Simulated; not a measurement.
# Molecular dynamics of BH5OSn

Input:

```yaml
crystal:
  periodic: [false, false, false]
  atoms:
    - { symbol: B, position_ang: [-0.626079, 0.834214, -1.342854] }
    - { symbol: O, position_ang: [-0.291362, 0.445998, -0.106807] }
    - { symbol: Sn, position_ang: [0.529955, -0.814267, 1.503775] }
    - { symbol: H, position_ang: [-1.555861, 1.596145, -1.505193] }
    - { symbol: H, position_ang: [0.01688, 0.419264, -2.287523] }
    - { symbol: H, position_ang: [-0.776813, 0.415282, 1.246895] }
    - { symbol: H, position_ang: [2.222015, -0.45218, 1.57181] }
    - { symbol: H, position_ang: [0.481274, -2.444446, 0.919896] }
basis:
  gaussian: { orbitals: def2-SVPD }
hamiltonian:
  xc: pbe0
  dispersion: d4
md:
  timestep: 0.5
  n_steps: 200
  ensemble: nve
  temperature: 300.0
  initial_velocities: maxwell_boltzmann
  seed: 6363
```

Launched with:

```bash
$ dft run input.yaml --threads 2 --pin off --max-ram 3072MiB --backend cpu --events-out ev --progress --plain --runs-dir out
```

It starts at the highest image of a converged band. Of that band: A structure lower than the last end lies on the path between it and the top, so the climb from that side starts below the end, which may itself be a saddle point or a shallow side well. Neighbouring images differ by up to 2.0 eV, so the band resolves the path poorly. A vibrational analysis at the climbing image gives 2 clearly imaginary modes (1390i, 60i cm⁻¹): a point of higher order, so a lower path passes nearby.

Output, in part (step lines, the closing report, with atoms numbered from 0):

```
md step     0: t =     0.00 fs  T =   300.0 K  F+E_penalty+E_count = -8629.30139458 eV  E_kin = 0.232668 eV  conserved = -8629.06872658 eV  (25 SCF iters)
[... lines left out ...]
Total energy: -8629.94755954 eV, -317.1447232246 hartree
Atom 0 at    -0.904664     0.812473    -1.872464 Å, force    -0.358629     1.590321    -0.204802 eV/Å
Atom 1 at    -0.647084     1.615040    -0.781366 Å, force    -2.989524   -10.868276     1.820016 eV/Å
Atom 2 at     0.602397    -0.983336     1.672801 Å, force    -0.454924     0.038113     0.191739 eV/Å
Atom 3 at    -0.836397     1.329153    -2.992252 Å, force     0.244399    -0.201293     0.469556 eV/Å
Atom 4 at    -1.365618    -0.282169    -1.797538 Å, force     0.201799    -0.368654     0.521046 eV/Å
Atom 5 at    -0.416507     2.391339    -0.990379 Å, force     2.966297     9.759796    -2.552433 eV/Å
Atom 6 at     2.185893    -0.160141     1.869841 Å, force     0.032993    -0.282270    -0.363373 eV/Å
Atom 7 at     0.922372    -2.155093     0.336589 Å, force     0.357590     0.332263     0.118251 eV/Å
Dipole moment:    -0.034466     0.276231    -0.115167 e Å
```

The steps, from the saved trajectory:

```csv
time (fs),T (K),potential energy less start (eV),conserved less start (meV/atom)
0.0,300,0.000,0.00
3.0,181,0.093,0.13
6.0,225,0.059,0.07
9.0,256,0.035,0.12
12.0,535,-0.181,0.16
15.0,1372,-0.837,-0.60
18.0,1331,-0.805,-0.74
21.0,730,-0.331,0.33
24.0,1261,-0.749,-0.43
27.0,1250,-0.733,0.56
30.0,1341,-0.806,0.13
33.0,1318,-0.789,0.03
36.0,867,-0.426,1.70
39.0,1403,-0.857,-0.15
42.0,1251,-0.735,0.28
45.0,1592,-1.000,0.20
48.0,1697,-1.087,-0.45
51.0,1091,-0.611,0.33
54.0,1449,-0.899,-0.97
57.0,1978,-1.311,-1.15
60.0,1105,-0.621,0.45
63.0,1507,-0.948,-1.53
66.0,1756,-1.138,-1.09
69.0,1214,-0.706,0.36
72.0,1732,-1.121,-1.31
75.0,1852,-1.212,-1.13
78.0,781,-0.369,0.48
81.0,1455,-0.911,-1.87
84.0,1883,-1.240,-1.55
87.0,1291,-0.766,0.32
90.0,1718,-1.117,-2.11
93.0,1660,-1.068,-1.68
96.0,731,-0.330,0.48
99.0,1622,-1.041,-1.95
```

All steps were run. The conserved energy stayed within 2.2 meV per atom of its start (net change 1.5 meV per atom), so the integration is sound. The system heated up, since it started high on the potential surface and ran downhill. A run of 0.1 ps of so small a system gives no equilibrium averages. The orbitals stay closed-shell, which can raise the energy where a bond breaks towards radicals; this wasn't checked here.

The step under study would form O2–H6 and break Sn3–H6. These pairs go: O2–H6 1.44 → 0.84 Å, Sn3–H6 1.81 → 4.42 Å. In the last frame they stand as after the step (other bonds may differ from the relaxed reactants and products). Also parted: O2–Sn3 2.20 → 3.79 Å. It ends as BH3O + H2Sn. Pairs count as bonded within 1.25 times the sum of covalent radii (0.12 Å more for H–H).

Last frame:

```xyz
8
Properties=species:S:1:pos:R:3
B -0.905 0.812 -1.873
O -0.647 1.615 -0.781
Sn 0.602 -0.983 1.673
H -0.836 1.329 -2.992
H -1.366 -0.282 -1.798
H -0.416 2.391 -0.990
H 2.186 -0.160 1.870
H 0.922 -2.155 0.337
```

The run took 10 min on 2 threads of Arm Neoverse V1, with other jobs on the host, peak memory 0.27 GiB.
